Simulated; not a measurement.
Pt2+, configuration [Kr] 4d10 4f14 5s1 5p6 5d8 6d1 (not the ground configuration). Method: scalar-relativistic Kohn-Sham, revPBE, spin-polarised, spherical densities, finite nucleus; open shells are filled with parallel spins first (spin-orbit coupling, left out, can overturn this in heavy ions); Fermi nuclear charge, rms radius 5.427 fm; computed with a radial shooting solver on a logarithmic mesh with Libxc functionals.

Normalised radial functions P(r) = r R(r), r in bohr:

| r | 5d down |
|---|---|
| 0.001671 | 0.0000 |
| 0.001961 | 0.0000 |
| 0.002302 | 0.0001 |
| 0.002701 | 0.0001 |
| 0.00317 | 0.0002 |
| 0.00369 | 0.0003 |
| 0.00433 | 0.0004 |
| 0.005082 | 0.0006 |
| 0.005964 | 0.0009 |
| 0.006998 | 0.0014 |
| 0.008213 | 0.0022 |
| 0.009638 | 0.0034 |
| 0.01122 | 0.0050 |
| 0.01317 | 0.0075 |
| 0.01545 | 0.0112 |
| 0.01813 | 0.0166 |
| 0.02128 | 0.0244 |
| 0.02497 | 0.0353 |
| 0.0293 | 0.0503 |
| 0.03411 | 0.0694 |
| 0.04003 | 0.0954 |
| 0.04698 | 0.1278 |
| 0.05513 | 0.1661 |
| 0.06469 | 0.2082 |
| 0.07592 | 0.2496 |
| 0.08909 | 0.2831 |
| 0.1037 | 0.2983 |
| 0.1217 | 0.2857 |
| 0.1428 | 0.2334 |
| 0.1676 | 0.1357 |
| 0.1967 | -0.0029 |
| 0.2308 | -0.1643 |
| 0.2709 | -0.3167 |
| 0.3153 | -0.4173 |
| 0.3701 | -0.4413 |
| 0.4343 | -0.3603 |
| 0.5096 | -0.1770 |
| 0.598 | 0.0801 |
| 0.7018 | 0.3646 |
| 0.8236 | 0.6244 |
| 0.9588 | 0.8076 |
| 1.125 | 0.9068 |
| 1.32 | 0.9054 |
| 1.549 | 0.8191 |
| 1.818 | 0.6767 |
| 2.134 | 0.5107 |
| 2.504 | 0.3507 |
| 2.915 | 0.2236 |
| 3.421 | 0.1251 |
| 4.015 | 0.0617 |
| 4.711 | 0.0257 |
| 5.529 | 0.0087 |
| 6.488 | 0.0023 |
| 7.613 | 0.0005 |
| 8.863 | 0.0001 |
| 10.4 | 0.0000 |
| 12.21 | 0.0000 |
| 14.32 | 0.0000 |

5d down: eigenvalue -32.466 eV, 2 radial nodes at r = 0.196, 0.571 bohr, <r> = 1.47 bohr, 90 % of the charge inside 2.23 bohr.

The run behind this took 0.33 s of wall time on one thread (processor not recorded).
